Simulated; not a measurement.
CH6BNSi can be A, `N=CB[SiH3]`, or B, `[SiH3]B1CN1`.

Isolated molecules relaxed with PBE0-D4/def2-TZVP; ΔE leaves out vibrations. CCSD(T)/CBS is the MP2 limit (def2-TZVPP, def2-QZVPP) plus CCSD(T) − MP2 in def2-TZVPP, frozen cores. DFT in def2-TZVPP. B3LYP here is the variant with VWN-RPA as its local correlation; programs differ in this. One conformer a species, not always the lowest.

(1) Which isomer does CCSD(T)/CBS put lower? Give the gap. (Estimate.)

(2) Give E(B) − E(A) in kcal/mol with ωB97M-V, PBE-D4, HF/def2-TZVPP, LDA (SPW92), B3LYP-D4, B2PLYP, CCSD/def2-TZVPP. (Estimate.)

(3) Does the order hold for the free energy at 298.15 K (harmonic terms from PBE0-D4)? (Best estimate.)

Largest T1 diagnostic: 0.014.

Results:

(1) Computed: B, by 19.6 kcal/mol.

(2) Computed: ωB97M-V -21.6, PBE-D4 -22.6, HF/def2-TZVPP -12.5, LDA (SPW92) -30.0, B3LYP-D4 -18.5, B2PLYP -19.3, CCSD/def2-TZVPP -18.2. None reverses the order clearly.

(3) Computed: Yes: G(B) − G(A) = -16.5 kcal/mol, for one conformer each. Modes under 60 cm⁻¹, often nearly free rotors, make the harmonic entropy too high.

From PBE to PBE0 (25 % exact exchange), in def2-TZVPP and without D4, E(B) − E(A) moves by −0.9 kcal/mol. At CCSD(T), def2-SVP lies −1.4 kcal/mol from the extrapolated value and def2-TZVPP +1.0 kcal/mol.

Wall times of runs on species here (10 atoms): PBE0-D4/def2-TZVPP single point (2 runs), 3.3 to 5.5 s each; B3LYP-D4/def2-TZVPP single point (2 runs), 6 to 8.5 s each; MP2/def2-QZVPP single point (2 runs), 25 to 45 s each; PBE0-D4/def2-TZVP vibrational analysis (2 runs), 2.4 to 4 min each. They ran on 2 threads of Arm Neoverse N1 or Arm Neoverse V1. The hosts were shared with other jobs. The program was a development build.
